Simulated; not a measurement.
Final energies of PdH2 in kcal/mol relative to the state "singlet", each level at its own relaxed geometry (unnamed code in def2-TZVP with def2 ECPs; open shells unrestricted; singlets unrestricted at PBE, unrestricted at r2SCAN, unrestricted at B3LYP (VWN5), unrestricted at PBE0). Multiplicity 5 is not shown (unconverged, doubtful, dissociated or too high). A few starts can't show that the lowest structure is among them.

The multiplicity alone is fixed; the levels may sit in different spatial states of the open shells.

The structure taken as zero, at PBE0/def2-TZVP with def2 ECPs:

```xyz
3

Pd     0.0040    -0.0253    -0.8402
H      0.8297     0.0124     0.4241
H     -0.8336     0.0129     0.4162
```
Charge 0, spin multiplicity 1.

```json
[
 {"state": "singlet", "ends at PBE0 as": "bonds of the start, bent, 67°, with the ligands H···H only 1.66 Å apart (C2v)", "PBE": "0.0", "r2SCAN": "0.0", "B3LYP (VWN5)": "0.0", "PBE0": "0.0"},
 {"state": "triplet", "ends at PBE0 as": "bonds of the start, bent, 134° (C2v)", "PBE": "37.6", "r2SCAN": "35.7", "B3LYP (VWN5)": "34.7", "PBE0": "[?]"}
]
```

Question: Estimate the withheld PBE0 energies.

Answer: 
- triplet, PBE0: 35.3

Spin–orbit coupling is left out, which matters for heavy atoms.
